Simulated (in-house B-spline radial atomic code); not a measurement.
# LDA exchange-only excitations of At VIII (At7+)

Method: LDA exchange-only. Computed with an all-electron radial atomic-structure program (B-spline basis): linear response of the closed shell [Xe] 4f14 5d10 with the functional's adiabatic kernel; scalar-relativistic (spin-free one-electron X2C), finite nucleus, no spin-orbit coupling, no double excitations, S, P, D and F terms only; shells from n = 3 respond. Only terms of natural parity with L up to 3 were computed.

Spin-orbit coupling is strong here, so these LS terms don't match observed levels.

Command:
```bash
python run_td.py task.json out
```
Settings (radii: box in bohr, nucleus in fm):
```
Z                        85
electrons                78
configuration            [Xe] 4f14 5d10
hamiltonian              x2c
method                   lda,
box_radius               12.81
rms_radius               5.53912
intervals                69
```

Cost of the run: 8.7 s on 1 thread of Arm Neoverse N1 (shared host).

The lowest states, in the order of their Tamm-Dancoff energies; the method's threshold (minus the highest occupied level) is 121.34 eV. Labels give the largest channel, * marks a mixed state, and oscillator strengths are full-response dipole values. Semilocal kernels can invert the small singlet-triplet splittings of Rydberg terms. Energies in eV:

```
     state  full response  Tamm-Dancoff  oscillator strength
5d → 6s 3D         27.612        27.634                    -
5d → 6s 1D         28.908        28.948                    -
5d → 6p 3P          45.74         45.77                    -
5d → 6p 3F          46.14         46.15                    -
5d → 6p 1F          46.84         46.84                    -
5d → 6p 1P          48.00         48.09                 1.18
5d → 5f 3P              ?             ?                    -
5d → 5f 3F              ?             ?                    -
5d → 5f 1F          66.28         66.33                    -
5d → 6d 3S          67.36         67.39                    -
```

Question: Where does 5d → 5f 3P lie?

Answer: At 63.33 eV in full response, 63.38 eV in Tamm-Dancoff.

Question: Where does 5d → 5f 3F lie?

Answer: At 64.43 eV in full response, 64.45 eV in Tamm-Dancoff.

Question: How large is the singlet-triplet splitting of 5d → 6s (D terms) in Tamm-Dancoff?

Answer: 1.31 eV, from the unrounded values.

Question: What polarisabilities and dispersion coefficient does the method give?

Answer: Dipole 1.873 bohr³, quadrupole 3.33 bohr⁵, C6 7.673 hartree·bohr⁶ for two such species.
